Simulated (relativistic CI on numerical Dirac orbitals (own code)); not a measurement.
Line list: Forbidden lines, Lv⁶⁰⁺

Computed by Dirac-Coulomb-Breit CI, orbitals from a KLI potential per configuration, a model potential for QED, unscaled Slater integrals (own radial code, finite nucleus).

CI space (outside the closed core [Ar] 3d10): 4s²4p⁶4d¹⁰4f¹⁰, 4s²4p⁶4d⁹4f¹¹, 4s²4p⁶4d⁸4f¹², 4s²4p⁶4d¹⁰4f⁹5s, 4s²4p⁶4d¹⁰4f⁸5s², 4s²4p⁵4d¹⁰4f¹¹, 4s²4p⁴4d¹⁰4f¹², 4s4p⁶4d¹⁰4f¹¹, 4s²4p⁵4d⁹4f¹², 4p⁶4d¹⁰4f¹², 4s4p⁶4d⁹4f¹². Levels of other configurations are missing.

| λ vac (nm) | Lower | Upper | Type | A (s⁻¹) | E lower (cm⁻¹) | E upper (cm⁻¹) |
| --- | --- | --- | --- | --- | --- | --- |
| 20.746 | 4s²4p⁶4d¹⁰4f¹⁰ ⁵I8 [1] | 4s²4p⁶4d¹⁰4f¹⁰ ³I7 [18] | M1 | 8.94e+04 | 0 | 482032 |
| 21.565 | 4s²4p⁶4d¹⁰4f¹⁰ ³G5 [2] | 4s²4p⁶4d¹⁰4f¹⁰ ³H4 [26] | M1 | 5.41e+04 | 71231 | 534945 |
| 22.122 | 4s²4p⁶4d¹⁰4f¹⁰ ⁵I8 [1] | 4s²4p⁶4d¹⁰4f¹⁰ ³L9 [14] | M1 | 1.34e+05 | 0 | 452031 |
| 22.176 | 4s²4p⁶4d¹⁰4f¹⁰ ³G5 [2] | 4s²4p⁶4d¹⁰4f¹⁰ ³G5 [24] | M1 | 2.20e+05 | 71231 | 522173 |
| 22.500 | 4s²4p⁶4d¹⁰4f¹⁰ ³G5 [2] | 4s²4p⁶4d¹⁰4f¹⁰ ¹I6 [23] | M1 | 4.13e+04 | 71231 | 515677 |
| 23.929 | 4s²4p⁶4d¹⁰4f¹⁰ ³D2 [3] | 4s²4p⁶4d¹⁰4f¹⁰ ³F3 [22] | M1 | 5.15e+04 | 80896 | 498803 |
| 24.215 | 4s²4p⁶4d¹⁰4f¹⁰ ³G5 [2] | 4s²4p⁶4d¹⁰4f¹⁰ ⁵G5 [19] | M1 | 3.18e+04 | 71231 | 484197 |
| 24.489 | 4s²4p⁶4d¹⁰4f¹⁰ ³H6 [4] | 4s²4p⁶4d¹⁰4f¹⁰ ³H6 [25] | M1 | 5.50e+05 | 125982 | 534332 |
| 24.602 | 4s²4p⁶4d¹⁰4f¹⁰ ⁵I8 [1] | 4s²4p⁶4d¹⁰4f¹⁰ ⁵I8 [10] | M1 | 1.02e+06 | 0 | 406470 |
| 25.240 | 4s²4p⁶4d¹⁰4f¹⁰ ³H6 [4] | 4s²4p⁶4d¹⁰4f¹⁰ ³G5 [24] | M1 | 2.57e+04 | 125982 | 522173 |
| 25.419 | 4s²4p⁶4d¹⁰4f¹⁰ ³F4 [5] | 4s²4p⁶4d¹⁰4f¹⁰ ⁵D3 [27] | M1 | 1.25e+05 | 142537 | 535950 |
| 25.484 | 4s²4p⁶4d¹⁰4f¹⁰ ³F4 [5] | 4s²4p⁶4d¹⁰4f¹⁰ ³H4 [26] | M1 | 3.62e+04 | 142537 | 534945 |
| 25.661 | 4s²4p⁶4d¹⁰4f¹⁰ ³H6 [4] | 4s²4p⁶4d¹⁰4f¹⁰ ¹I6 [23] | M1 | 1.37e+05 | 125982 | 515677 |
| 25.888 | 4s²4p⁶4d¹⁰4f¹⁰ ³F4 [6] | 4s²4p⁶4d¹⁰4f¹⁰ ⁵D3 [27] | M1 | 6.39e+05 | 149677 | 535950 |
| 25.956 | 4s²4p⁶4d¹⁰4f¹⁰ ³F4 [6] | 4s²4p⁶4d¹⁰4f¹⁰ ³H4 [26] | M1 | 3.71e+05 | 149677 | 534945 |
| 26.341 | 4s²4p⁶4d¹⁰4f¹⁰ ³F4 [5] | 4s²4p⁶4d¹⁰4f¹⁰ ³G5 [24] | M1 | 9.24e+04 | 142537 | 522173 |
| 26.467 | 4s²4p⁶4d¹⁰4f¹⁰ ³G5 [2] | 4s²4p⁶4d¹⁰4f¹⁰ ³H6 [13] | M1 | 3.34e+05 | 71231 | 449062 |
| 26.499 | 4s²4p⁶4d¹⁰4f¹⁰ ³D2 [3] | 4s²4p⁶4d¹⁰4f¹⁰ ⁵S2 [17] | M1 | 9.13e+05 | 80896 | 458264 |
| 26.676 | 4s²4p⁶4d¹⁰4f¹⁰ ³D2 [3] | 4s²4p⁶4d¹⁰4f¹⁰ ³D1 [16] | M1 | 1.13e+06 | 80896 | 455758 |
| 26.677 | 4s²4p⁶4d¹⁰4f¹⁰ ³D2 [3] | 4s²4p⁶4d¹⁰4f¹⁰ ⁵F3 [15] | M1 | 5.94e+05 | 80896 | 455748 |
| 26.846 | 4s²4p⁶4d¹⁰4f¹⁰ ³F4 [6] | 4s²4p⁶4d¹⁰4f¹⁰ ³G5 [24] | M1 | 6.54e+04 | 149677 | 522173 |
| 26.883 | 4s²4p⁶4d¹⁰4f¹⁰ ⁵I8 [1] | 4s²4p⁶4d¹⁰4f¹⁰ ⁵I7 [9] | M1 | 1.66e+06 | 0 | 371981 |
| 26.986 | 4s²4p⁶4d¹⁰4f¹⁰ ³G5 [2] | 4s²4p⁶4d¹⁰4f¹⁰ ³G4 [12] | M1 | 1.34e+06 | 71231 | 441790 |
| 27.095 | 4s²4p⁶4d¹⁰4f¹⁰ ³G5 [2] | 4s²4p⁶4d¹⁰4f¹⁰ ⁵F5 [11] | M1 | 6.87e+05 | 71231 | 440299 |
| 27.916 | 4s²4p⁶4d¹⁰4f¹⁰ ³H6 [4] | 4s²4p⁶4d¹⁰4f¹⁰ ⁵G5 [19] | M1 | 7.39e+05 | 125982 | 484197 |
| 28.069 | 4s²4p⁶4d¹⁰4f¹⁰ ³F4 [5] | 4s²4p⁶4d¹⁰4f¹⁰ ³F3 [22] | M1 | 8.81e+05 | 142537 | 498803 |
| 28.086 | 4s²4p⁶4d¹⁰4f¹⁰ ³H6 [4] | 4s²4p⁶4d¹⁰4f¹⁰ ³I7 [18] | M1 | 6.20e+04 | 125982 | 482032 |
| 28.175 | 4s²4p⁶4d¹⁰4f¹⁰ ³F4 [5] | 4s²4p⁶4d¹⁰4f¹⁰ ⁵D4 [21] | M1 | 5.30e+04 | 142537 | 497460 |
| 28.643 | 4s²4p⁶4d¹⁰4f¹⁰ ³F4 [6] | 4s²4p⁶4d¹⁰4f¹⁰ ³F3 [22] | M1 | 2.96e+05 | 149677 | 498803 |
| 28.754 | 4s²4p⁶4d¹⁰4f¹⁰ ³F4 [6] | 4s²4p⁶4d¹⁰4f¹⁰ ⁵D4 [21] | M1 | 5.93e+05 | 149677 | 497460 |
| 29.269 | 4s²4p⁶4d¹⁰4f¹⁰ ³F4 [5] | 4s²4p⁶4d¹⁰4f¹⁰ ⁵G5 [19] | M1 | 2.41e+05 | 142537 | 484197 |
| 29.894 | 4s²4p⁶4d¹⁰4f¹⁰ ³F4 [6] | 4s²4p⁶4d¹⁰4f¹⁰ ⁵G5 [19] | M1 | 1.30e+05 | 149677 | 484197 |
| 30.828 | 4s²4p⁶4d¹⁰4f¹⁰ ¹D2 [7] | 4s²4p⁶4d¹⁰4f¹⁰ ¹D2 [28] | M1 | 1.17e+05 | 211947 | 536329 |
| 30.864 | 4s²4p⁶4d¹⁰4f¹⁰ ¹D2 [7] | 4s²4p⁶4d¹⁰4f¹⁰ ⁵D3 [27] | M1 | 2.72e+05 | 211947 | 535950 |
| 30.952 | 4s²4p⁶4d¹⁰4f¹⁰ ³H6 [4] | 4s²4p⁶4d¹⁰4f¹⁰ ³H6 [13] | M1 | 1.93e+05 | 125982 | 449062 |
| 31.815 | 4s²4p⁶4d¹⁰4f¹⁰ ³H6 [4] | 4s²4p⁶4d¹⁰4f¹⁰ ⁵F5 [11] | M1 | 3.42e+05 | 125982 | 440299 |
| 31.927 | 4s²4p⁶4d¹⁰4f¹⁰ ³F4 [5] | 4s²4p⁶4d¹⁰4f¹⁰ ⁵F3 [15] | M1 | 2.77e+05 | 142537 | 455748 |
| 33.416 | 4s²4p⁶4d¹⁰4f¹⁰ ³F4 [5] | 4s²4p⁶4d¹⁰4f¹⁰ ³G4 [12] | M1 | 1.05e+05 | 142537 | 441790 |
| 33.584 | 4s²4p⁶4d¹⁰4f¹⁰ ³F4 [5] | 4s²4p⁶4d¹⁰4f¹⁰ ⁵F5 [11] | M1 | 8.15e+04 | 142537 | 440299 |
| 34.233 | 4s²4p⁶4d¹⁰4f¹⁰ ³F4 [6] | 4s²4p⁶4d¹⁰4f¹⁰ ³G4 [12] | M1 | 3.56e+04 | 149677 | 441790 |
| 34.409 | 4s²4p⁶4d¹⁰4f¹⁰ ³F4 [6] | 4s²4p⁶4d¹⁰4f¹⁰ ⁵F5 [11] | M1 | 4.08e+04 | 149677 | 440299 |
| 34.861 | 4s²4p⁶4d¹⁰4f¹⁰ ¹D2 [7] | 4s²4p⁶4d¹⁰4f¹⁰ ³F3 [22] | M1 | 4.54e+04 | 211947 | 498803 |
| 40.598 | 4s²4p⁶4d¹⁰4f¹⁰ ¹D2 [7] | 4s²4p⁶4d¹⁰4f¹⁰ ⁵S2 [17] | M1 | 7.78e+04 | 211947 | 458264 |
| 40.651 | 4s²4p⁶4d¹⁰4f¹⁰ ³H6 [4] | 4s²4p⁶4d¹⁰4f¹⁰ ⁵I7 [9] | M1 | 5.90e+04 | 125982 | 371981 |
| 41.015 | 4s²4p⁶4d¹⁰4f¹⁰ ¹D2 [7] | 4s²4p⁶4d¹⁰4f¹⁰ ³D1 [16] | M1 | 4.58e+04 | 211947 | 455758 |

Terms are leading LS components. Brackets give the number of a level in order of energy, since labels repeat. The list gives strong lines, with weight on those to low levels, among the lowest 200 of 2989 levels, so that lines to higher ones, which can be the strongest, are missing. Levels whose partners in the same complex of configurations lie outside the list can be far off, and so can their lines. Rates are taken at the computed energies, electric ones in the length gauge.

At this charge energies of transitions that change n are usually good to better than 1 %, and those within a shell (Δn = 0) to a few per cent.

LS names give the leading component of a level, which can be under half, so a name can repeat, a term be missing and a line seem to break the LS rules.

Run time: the run behind this took 1.3 s of wall time on one thread (processor not recorded).
